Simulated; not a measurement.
HFSSi, SMILES `F[Si]S` (charge 0, multiplicity 3).

Cartesian coordinates (Å):
```xyz
4

F      1.9597    -0.5093     0.1759
Si     0.8244     0.5027    -0.3461
S     -1.1034     0.4589     0.4921
H     -1.6807    -0.4524    -0.3219
```
Charge 0, spin multiplicity 3.

Give the CASSCF energy and the corrected energy for the program with frozen-core SC-NEVPT2@CASSCF(2e,2o)/cc-pVTZ // PBE0-D3(BJ)/def2-TZVP.


```yaml
CASSCF energy: -786.5560 Ha
corrected_energy: -787.0567 Ha
```
